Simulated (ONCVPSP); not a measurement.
Pseudopotential generation for Pu: ONCV, PBE, fully relativistic.

plutonium, optimised norm-conserving Vanderbilt (ONCV), made with ONCVPSP 4.0.1 (PBE, fully relativistic). Core [Xe] 4f14 5d10, reference 5f6 6s2 6p6 7s2. Waves: 6s+7s: rc 2.45 bohr, ncon 5, nbas 8, qcut 3.8 1/bohr, 3 projectors, debl 1.3 Ha; 6p: rc 2.95 bohr, ncon 4, nbas 7, qcut 3.6 1/bohr, 2 projectors, debl 0.9 Ha; d scattering state at 0.27 Ha: rc 2.35 bohr, ncon 5, nbas 10, qcut 4.6 1/bohr, 2 projectors, debl 2.6 Ha; 5f: rc 1.20 bohr, ncon 5, nbas 8, qcut 8.5 1/bohr, 2 projectors, debl 2.7 Ha. Local part: polynomial inside 1.20 bohr (lpopt 5, dvloc0 1 Ha). Core correction: polynomial model core, fcfact 0.45.

Open shells are filled in proportion to 2j + 1.

In the d channel the program set the typed energies aside and used 0.050, 2.650 Ha (j = l + 1/2; the other j can differ).

All-electron outer shells of the reference configuration (PBE, scalar-relativistic, ld1.x):

| shell | level (eV) | outermost node (bohr) | outermost maximum (bohr) |
| --- | --- | --- | --- |
| 6s | -49.01 | 0.75 | 1.29 |
| 6p | -22.38 | 0.85 | 1.56 |
| 7s | -3.85 | 1.69 | 3.47 |
| 5f | -1.97 | 0.42 | 0.99 |

Does the generator finish with these settings?

Yes, a potential is produced and its reference levels are reproduced.

Estimate the cutoffs (Ha) at which the residual kinetic energy of the hardest occupied pseudo-wave falls to 1 and 0.1 mHa per electron.

161 Ha and 183 Ha.

Does the potential have ghost states?

Ghosts flagged at negative energy: s at -19.6 eV, p3/2 at -20.9 eV; GHOST(+) flagged for p1/2 at 47.8 eV, d5/2 at 108.3 eV, d3/2 at 125.0 eV. A true bound ghost makes a file unfit for plane-wave use.

Which valence shell sets the plane-wave cutoff?

5f: 161 Ha for 1 mHa per electron, against 14 Ha for 6s.

4 of 4 tests not solved or not reliable.

Timing: the ONCVPSP run behind this took 17 s (wall time) on one thread (processor not recorded).
